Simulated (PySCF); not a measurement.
HOP, SMILES P=O. Heavy atoms are numbered as in [PH:1]=[O:2]. Hydrogens are named by the atom that carries them.

Geometry: TPSSh-D3(BJ)/def2-TZVPD.

Method: PBE/def2-TZVPD run with PySCF.

Mulliken values depend strongly on the basis, most of all with diffuse functions as here. Atomic charges (e), one atom of each kind:

```
atom     Mulliken    IAO  meta-Löwdin
-------  --------  -----  -----------
P1 (PH)      0.25   0.78         0.68
O2          -0.34  -0.69        -0.62
H on P1      0.09  -0.09        -0.07
```
